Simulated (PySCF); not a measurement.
Al(OH)3(NH3) (AlH6NO3), SMILES N.[OH][Al]([OH])[OH] (of its parts, which are bonded in the computed structure), neutral, multiplicity 1. Atoms are numbered in the order given.

```xyz
11

Al     0.0000     0.0000     0.2489
O      0.8807     1.4867     0.5073
H      1.6120     1.4851     1.1432
O      0.8472    -1.5060     0.5073
H      0.4802    -2.1386     1.1432
O     -1.7279     0.0193     0.5073
H     -2.0922     0.6535     1.1432
N      0.0000     0.0000    -1.7792
H     -0.9675     0.0189    -2.1286
H      0.4674    -0.8473    -2.1286
H      0.5001     0.8284    -2.1286
```
Charge 0, spin multiplicity 1.

Coordinates come from a PBE-D3(BJ)/def2-SVP optimisation. Other conformers were not sampled.

Two levels are set side by side: PBE/pcSseg-1 (PySCF) and PBE0/pcSseg-1 (PySCF). GIAO shifts against H2O (¹⁷O), NH3 (¹⁵N), TMS (¹H) at the same level; non-relativistic, no solvent, atoms listed together averaged. Differences are taken from unrounded values.

```
quantity                     PBE0
---------------------------  ----
δ(¹⁷O) of O2, O4, O6 (ppm)   17.0
δ(¹H) of H3, H5, H7 (ppm)    0.87
δ(¹⁵N) of N8 (ppm)           36.9
δ(¹H) of H9, H10, H11 (ppm)  2.55
```

What does PBE give, and how far is it from PBE0? (An estimate is asked for; the answer gives what the named calculation found.)


| quantity | PBE | PBE minus PBE0 |
|---|---|---|
| δ(¹⁷O) of O2, O4, O6 (ppm) | 23.4 | 6.4 |
| δ(¹H) of H3, H5, H7 (ppm) | 0.75 | -0.11 |
| δ(¹⁵N) of N8 (ppm) | 41.2 | 4.3 |
| δ(¹H) of H9, H10, H11 (ppm) | 2.35 | -0.20 |

Rough cost on one machine, each run with all the roots and properties that it gave: PBE0 against PBE within a factor of 2.
